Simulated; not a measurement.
Results of a calculation; reference values are marked as such.
Task: Species: Lv. Configuration: [Rn] 5f14 6d10 7s2 7p4 (a chosen configuration; the ground configuration is not known). Level of theory: scalar-relativistic Kohn-Sham, PBEsol, spin-polarised, spherical densities, finite nucleus; open shells are filled with parallel spins first (spin-orbit coupling, left out, can overturn this in heavy ions); Fermi nuclear charge, rms radius 6.12 fm (estimated from 0.836 A^(1/3) + 0.57 fm) (a radial shooting solver on a logarithmic mesh with Libxc functionals). Some entries of the table are withheld. Estimate them.

| orbital | occ. | eigenvalue (eV) | r(max) (bohr) | <r> (bohr) |
|---|---|---|---|---|
| 1s up | 1 | -211930.1 | 0.004749 | 0.009135 |
| 1s down | 1 | -211930.1 | 0.004749 | 0.009135 |
| 2s up | 1 | -43949.29 | 0.03187 | 0.03843 |
| 2s down | 1 | -43949.28 | 0.03187 | 0.03843 |
| 2p up | 3 | -32111.88 | 0.03033 | 0.03966 |
| 2p down | 3 | -32111.87 | 0.03033 | 0.03966 |
| 3s up | 1 | -11890.89 | 0.09306 | 0.1009 |
| 3s down | 1 | -11890.88 | 0.09306 | 0.1009 |
| 3p up | 3 | -8749.730 | 0.1030 | 0.1118 |
| 3p down | 3 | -8749.719 | 0.1030 | 0.1118 |
| 3d up | 5 | -6985.276 | 0.08572 | 0.1037 |
| 3d down | 5 | -6985.267 | 0.08572 | 0.1037 |
| 4s up | 1 | -3466.286 | 0.2067 | 0.2151 |
| 4s down | 1 | -3466.273 | 0.2067 | 0.2151 |
| 4p up | 3 | -2451.742 | 0.2348 | 0.2447 |
| 4p down | 3 | -2451.728 | 0.2348 | 0.2447 |
| 4d up | 5 | -1781.846 | 0.2379 | 0.2531 |
| 4d down | 5 | -1781.832 | 0.2379 | 0.2531 |
| 4f up | 7 | -1178.901 | 0.1997 | 0.2393 |
| 4f down | 7 | -1178.887 | 0.1997 | 0.2393 |
| 5s up | 1 | -938.6355 | 0.4099 | 0.4216 |
| 5s down | 1 | -938.6100 | 0.4099 | 0.4216 |
| 5p up | 3 | -597.3562 | 0.4750 | 0.4928 |
| 5p down | 3 | -597.3319 | 0.4750 | 0.4928 |
| 5d up | 5 | -349.7321 | 0.5212 | 0.5530 |
| 5d down | 5 | -349.7017 | 0.5212 | 0.5530 |
| 6s up | 1 | -191.0588 | 0.7996 | 0.8410 |
| 6s down | 1 | -190.9934 | 0.7996 | 0.8411 |
| 5f up | 7 | -125.7485 | 0.5660 | 0.6401 |
| 5f down | 7 | -125.7077 | 0.5660 | 0.6400 |
| 6p up | 3 | -94.3843 | 0.9733 | 1.050 |
| 6p down | 3 | -94.3246 | 0.9734 | 1.050 |
| 6d up | 5 | (1) | 1.215 | 1.410 |
| 6d down | 5 | (2) | 1.214 | 1.401 |
| 7s up | 1 | (3) | (4) | 1.965 |
| 7s down | 1 | (5) | (6) | 1.946 |
| 7p up | 3 | -5.6840 | 2.504 | 3.012 |
| 7p down | 1 | -4.5724 | 2.485 | 3.059 |

Result: 
(1) 6d up eigenvalue (eV): -26.4430
(2) 6d down eigenvalue (eV): -26.2174
(3) 7s up eigenvalue (eV): -21.7931
(4) 7s up r(max) (bohr): 1.742
(5) 7s down eigenvalue (eV): -21.0781
(6) 7s down r(max) (bohr): 1.731

Timing: the calculation behind this took 0.51 s of wall time on one thread (processor not recorded).
